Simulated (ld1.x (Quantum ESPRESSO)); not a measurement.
**Building the TM potential for actinium (LDA (PZ), fully relativistic).**

ld1.x (Quantum ESPRESSO) 7.5 was run on this input:

```
&input
   title='Ac', zed=89., rel=2, dft='PZ', iswitch=3,
   config='[Rn] 5f-2 6d1 7s2 7p0', rel_dist='average',
   nld=7, rlderiv=2.70, eminld=-8.0, emaxld=5.0, deld=0.04
 /
 &inputp
   pseudotype=2, tm=.true., lloc=0,
   nlcc=.true., rcore=1.05,
   file_pseudopw='Ac.UPF', file_wfcaegen='ae.wfc', file_wfcncgen='nc.wfc', file_beta='beta', file_chi='chi'
 /
4
6P  2  1   6.00   0.00  2.50  2.50  0.0
5D  3  2  10.00   0.00  1.40  1.40  0.0
5F  4  3  -2.00  -0.20  2.15  2.15  0.0
6S  1  0   2.00   0.00  1.60  1.60  0.0
 &test
   configts(1)='5d10 6s2 6p6 6d1 7s2 7p0'
 /
```

Command:

```bash
ld1.x < Ac.in > Ac.out
```

Resulting log (shortened: banner, matrices, multipoles, cross overlaps and the repeated all-electron block are left out):

```
[... start of the log left out ...]

     Wfc 5D LC norm =  0.99942046 SC norm =  0.00057953 missing  0.00000001

      Wfc   6P  rcut= 2.488  Using Troullier-Martins method

      Wfc   6P  rcut= 2.488  Using Troullier-Martins method

      Wfc   5D  rcut= 1.400  Using Troullier-Martins method

      Wfc   5D  rcut= 1.400  Using Troullier-Martins method

      Wfc   5F  rcut= 2.141  Using Troullier-Martins method

      Wfc   5F  rcut= 2.141  Using Troullier-Martins method

       Warning: n=2, l=0 expected 1 nodes, found 0
       Setting wfc to zero for this iteration
       (This warning will only be printed once per wavefunction)

     ------------------- End of pseudopotential generation -------------------

 classical turning point too close to mesh           7           0          -1
 classical turning point too close to mesh           7           1           1
 classical turning point too close to mesh           7           1          -2
     Computing logarithmic derivative in   2.69833

       Warning: n=3, l=2 expected 0 nodes, found 1
       Setting wfc to zero for this iteration
       (This warning will only be printed once per wavefunction)

 %%%%%%%%%%%%%%%%%%%%%%%%%%%%%%%%%%%%%%%%%%%%%%%%%%%%%%%%%%%%%%%%%%%%%%%%%%%%%%
     Error in routine run_pseudo (1):
     Errors in PS-KS equation
 %%%%%%%%%%%%%%%%%%%%%%%%%%%%%%%%%%%%%%%%%%%%%%%%%%%%%%%%%%%%%%%%%%%%%%%%%%%%%%

     stopping ...
```

The run stopped because the pseudo-atom solver did not find the valence states with the expected number of nodes, which is the usual sign of a ghost state.

The run took about 0.93 s on one core of a shared server CPU.
